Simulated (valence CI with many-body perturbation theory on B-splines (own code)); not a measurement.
Cn¹⁰⁷⁺: fill in the table

Calculated by relativistic CI+MBPT: three valence electrons over a frozen Dirac-Fock core [He], a basis of 11 s, 11 p, 10 d, 8 f, 5 g, 2 h functions for each j, with the one-electron correlation potential Σ1 (screened to all orders), the two-electron term Σ2, the three-electron term Σ3, Breit, model QED; selected single and double excitations, second order for the rest, scaled by the run's own slope (own B-spline code, finite nucleus).

The last digits are not significant, and no measured levels were compared; by estimate large intervals hold to a few tenths of a per cent, small ones and those within an open d or f shell to about a per cent. The start configuration was taken from a lighter ion of the sequence.

```
                     Level  E (eV)
        (2s^2 2p1/2) J=1/2       0
        (2s 2p1/2^2) J=1/2     504
        (2s^2 2p3/2) J=3/2   11445
(2s 2p1/2 2p3/2) J=3/2 [a]   11758
    (2s 2p1/2 2p3/2) J=5/2   11792
(2s 2p1/2 2p3/2) J=3/2 [b]   11946
    (2s 2p1/2 2p3/2) J=1/2       ?
     (2p1/2^2 2p3/2) J=3/2   12452
        (2s 2p3/2^2) J=5/2       ?
        (2s 2p3/2^2) J=1/2   23446
        (2s 2p3/2^2) J=3/2       ?
     (2p1/2 2p3/2^2) J=3/2       ?
     (2p1/2 2p3/2^2) J=5/2   23801
     (2p1/2 2p3/2^2) J=1/2   23921
           (2s^2 3s) J=1/2   31031
        (2s^2 3p1/2) J=1/2   31178
   (2s 2p1/2 3s) J=1/2 [a]       ?
       (2s 2p1/2 3s) J=3/2       ?
   (2s 2p1/2 3s) J=1/2 [b]   31437
(2s 2p1/2 3p1/2) J=1/2 [a]   31440
```

Levels are named by their leading jj configuration (3d3/2^4 stands for four electrons in 3d with j = 3/2), which in mixed levels can hold well under half, so a name can repeat and another be missing. Letters in brackets count levels of one name in rising energy.

Question: The levels stand in rising order. What does the calculation give for the missing energies?

Answer: (2s 2p1/2 2p3/2) J=1/2 11952; (2s 2p3/2^2) J=5/2 23239; (2s 2p3/2^2) J=3/2 23449; (2p1/2 2p3/2^2) J=3/2 23791; (2s 2p1/2 3s) J=1/2 [a] 31325; (2s 2p1/2 3s) J=3/2 31354.

Timing: the calculation behind this took 1.7 min of wall time on one thread of Arm Neoverse V1. The host was shared, so the time is rough.
